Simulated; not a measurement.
Reactions of H8N2Si2 (`NN([SiH3])[SiH3]`).

Calculated with an electronic-structure code (gas phase, PBE0-D4/def2-TZVP geometries, no zero-point term in ΔE). CBS: MP2 limit from def2 TZ/QZ plus the TZ coupled-cluster correction, frozen cores. This one scheme is used for every species, atoms too. Functionals use def2-TZVPP. Open shells (•) are unrestricted, without spin–orbit coupling. Spin–orbit coupling would lower the free atoms: a little for Si. Bonds to Ga are less sure, by a few kJ/mol each and by 10 to 20 or more in all where they break to atoms, as the def2 sets lack core-valence functions. Scalar relativity is left out up to krypton. One conformer a species, not always the lowest.

```tsv
reaction	PBE-D4 (kJ/mol)	CCSD/CBS(def2) (kJ/mol)	MP2/CBS(def2) (kJ/mol)	B2PLYP (kJ/mol)
`NN([SiH3])[SiH3]` + `CS[Si]O` → `CS[Si]O[SiH3]` + `NN[SiH3]`	-33	-39	-35	-41
`NN([SiH3])[SiH3]` + `N[SiH](N)O` → `N[SiH](N)O[SiH3]` + `NN[SiH3]`	-44	-53	-49	-53
`NN([SiH3])[SiH3]` → `N[SiH](N)[SiH3]`	-188	-187	-189	-181
`NN([SiH3])[SiH3]` + `NC(O)O` → `OC(O)N[SiH3]` + `NN[SiH3]`	15	16	18	15
`NN([SiH3])[SiH3]` → 8 H• + 2 N• + 2 Si•	3699	3649	3690	3646
`NN([SiH3])[SiH3]` + `COB(O)O` → `COB(O)O[SiH3]` + `NN[SiH3]`	-18	-24	-20	-25
`NN([SiH3])[SiH3]` + `[OH][GaH2]` → `[SiH3][O][GaH2]` + `NN[SiH3]`	-39	-49	-44	-50
`NN([SiH3])[SiH3]` → `NN[SiH3]` + `[SiH2]`	286	286	313	285
`NN([SiH3])[SiH3]` + `[NH2][Al]([NH2])[OH]` → `[NH2][Al]([NH2])[O][SiH3]` + `NN[SiH3]`	-53	-62	-56	-64
```

Problem. Give the CCSD(T)/CBS values in the same order. (Best estimate.)

Solution. The program gave: -37, -49, -186, 17, 3695, -21, -45, 291, -58 kJ/mol.

Largest T1 diagnostic: 0.015, for `[OH][GaH2]`.

Wall times of runs on species here (3 to 13 atoms): PBE-D4/def2-TZVPP single point (16 runs), 0.3 to 3.7 s each on 2 to 4 threads, plus one NVIDIA H100 GPU for 2 of the runs; PBE0-D4/def2-TZVP vibrational analysis (12 runs), 0.9 s to 2.8 min each on 2 to 4 threads. They ran on various AMD EPYC, Arm Neoverse and Intel Xeon processors (where recorded). Some hosts and some GPUs were shared, so the times are rough. The program was a development build.
